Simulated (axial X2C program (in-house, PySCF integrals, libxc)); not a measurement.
**AtI⁻: properties at the nuclei**

Computed with an axial X2C code built on PySCF integrals: two-component X2C with atomic mean-field Coulomb and Gaunt terms, Gaussian nuclei, basis At dyall-acv3z, I dyall-acv3z with contracted cores.

R = 3.433 Å (near the PBE0 minimum at charge -1 of the determinant lowest at the starting distance; the state shown can have its own minimum elsewhere).

Determinant lowest in the PBE0 search, Ω = 1/2 (⟨Sz⟩ = 0.37, ⟨Lz⟩ = 0.13 at PBE0), spin on the atoms At 0.20, I 0.17:

```tsv
level	Eeff magnitude (GV/cm)	Ws magnitude At (kHz)	Ws magnitude I (kHz)	A∥/gI At (MHz)	qzz At (a.u.)	A∥/gI I (MHz)	qzz I (a.u.)
PBE0	20.4	70.8	7.16	1120	12.50	733	5.29
HF	20.8	74.6	8.68	998	15.92	796	2.59
BP86	17.8	61.5	6.12	1150	11.25	684	5.45
LDA	15.5	54.9	5.86	1220	11.12	698	5.56
BHandHLYP	18.7	67.4	7.77	1230	13.08	804	4.78
```

Determinant 0.72 eV from it at PBE0 and this distance, Ω = 3/2 (⟨Sz⟩ = 0.50, ⟨Lz⟩ = 1.00 at PBE0), spin on the atoms At 0.35, I 0.15:

```tsv
level	Eeff magnitude (GV/cm)	Ws magnitude At (kHz)	Ws magnitude I (kHz)	A∥/gI At (MHz)	qzz At (a.u.)	A∥/gI I (MHz)	qzz I (a.u.)
PBE0	0.425	0.0352	0.0524	513	-9.78	233	-2.89
BP86	0.42	0.0578	0.0353	574	-8.62	275	-3.16
LDA	0.421	0.119	0.00816	616	-8.63	292	-3.23
BHandHLYP	1.12	0.56	0.0494	533	-11.54	179	-2.46
```

Eeff is the effective electric field on the electron electric dipole moment in this Ω state and Ws the scalar–pseudoscalar constant of the nucleus named (defined with the proton number Z and per Ω); A∥ (defined per Ω) follows by multiplying with gI = μI/(I μN); qzz is the electric field gradient, eQq0 = 234.96 MHz × Q/barn × qzz. The operators were transformed with the bare-nucleus X2C matrices; with these basis sets, hyperfine constants and field gradients can be off by tens of per cent, and where levels differ in sign neither size nor sign is settled.

Problem. With gI(127I) = 1.1253 (g factors from the IAEA table of nuclear moments by Stone), turn the PBE0 values of the first state into constants in MHz.

Solution. A∥(127I) = 733 × 1.1253 = 825 MHz.

Each state is one determinant with collinear spin. Unrestricted Hartree–Fock can overshoot spin polarisation at the nuclei. For an anion, determinants above electron detachment, or with a positive highest level, are held by the basis set. Where Eeff spreads by more than a factor of two the levels disagree and none is to be relied on. Left out as unconverged or as another state under the same occupation: HF in at least one table. The search compared states at one distance, so a state with another bond length can lie lower. The sign of Ws at At differs between levels in the second state. Where a field gradient or hyperfine factor spreads by more than a factor of two over the levels, a constant derived from it is not to be relied on. PBE0 term energies can be off by some tenths of an eV.

Two timed runs behind this (inputs of 2 atoms) needed 12 s of wall time each, on one thread of Arm Neoverse V2. The hosts were shared with other jobs.
